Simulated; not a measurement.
Initial-state core-level shifts of neutral neptunium when its valence configuration changes from [Rn] 5f4 6d1 7s2. Calculated with a radial shooting solver on a logarithmic mesh with Libxc functionals: scalar-relativistic Kohn-Sham, PBE, spin-polarised, spherical densities, finite nucleus; open shells are filled with parallel spins first (spin-orbit coupling, left out, can overturn this in heavy ions); Fermi nuclear charge, rms radius 5.7436 fm. Shifts are changes of the shell-averaged eigenvalues in eV (positive: less bound); the change of the density at the nucleus, which sets a Mossbauer isomer shift, is in e/bohr^3, on a base of 7.466e+06.

| valence | 4s | 4p | 5d | 6s | density at nucleus |
|---|---|---|---|---|---|
| 5f4.5 6d1 7s1.5 | +2.755 | +2.751 | +2.592 | +1.972 | -135.3 |
| 5f3 6d1 7s2 7p1 | -7.768 | -7.754 | -7.268 | -5.687 | +191.4 |
| 5f5 7s2 | +4.518 | +4.509 | +4.175 | +2.891 | -117.7 |
| 5f3.5 6d1 7s2 7p0.5 | -3.777 | -3.771 | -3.555 | -2.816 | +92.4 |
| 5f3 6d2 7s2 | -5.030 | -5.016 | -4.518 | -2.921 | +131.6 |
| 5f4 6d1 7s1 7p1 | -1.265 | -1.265 | -1.255 | -1.244 | -135.9 |
| 5f3.5 6d1.5 7s2 | -2.461 | -2.455 | -2.227 | -1.462 | +64.5 |
| 5f4 6d0.5 7s2 7p0.5 | -1.255 | -1.255 | -1.274 | -1.316 | +25.6 |
| 5f4 7s2 7p1 | -2.514 | -2.515 | -2.552 | -2.631 | +51.2 |

Time and hardware: 10 timed runs behind this took 0.45 to 0.47 s of wall time each (median 0.46 s), on one thread (processor not recorded).
